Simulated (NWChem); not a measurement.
CH3ClN2OSi; SMILES N[Si@]1(Cl)N=CO1

```xyz
9

N     -1.9554     0.2082    -0.1662
Si    -0.2960    -0.0669    -0.1201
Cl     0.6452     1.7443    -0.0852
N      0.3947    -1.3823    -1.0758
C      0.7390    -1.8455     0.0726
O      0.3727    -1.0956     1.1437
H     -2.3770     1.0968     0.0711
H     -2.6251    -0.5277    -0.3542
H      1.2920    -2.7746     0.2822
```
Atoms are numbered in this order, from 1.

Level: PBE0/def2-SVP (NWChem), optimised geometry, unscaled harmonic frequencies. 

Problem. List the harmonic frequencies with IR intensities, and the thermochemistry.

Solution. 
| frequency (cm⁻¹) | IR intensity (km/mol) |
|---|---|
| 130 | 0.3 |
| 168 | 1.4 |
| 216 | 1.6 |
| 275 | 2.5 |
| 295 | 166.5 |
| 339 | 34.1 |
| 440 | 8.2 |
| 519 | 61.0 |
| 580 | 52.5 |
| 681 | 46.2 |
| 835 | 223.7 |
| 945 | 51.7 |
| 1001 | 212.0 |
| 1013 | 6.8 |
| 1165 | 154.6 |
| 1306 | 15.5 |
| 1522 | 87.1 |
| 1630 | 167.9 |
| 3163 | 20.6 |
| 3634 | 79.0 |
| 3744 | 77.4 |

```yaml
zero_point_energy: 33.7 kcal/mol
thermal correction to the enthalpy at 298.15 K (with zero-point energy): 38.6 kcal/mol
heat capacity Cv: 23.4 cal/(mol K)
entropy at 298.15 K and 1 atm (symmetry number 1): 82.3 cal/(mol K)
dipole_moment: 2.71 D
```

Rigid rotor and harmonic oscillator.
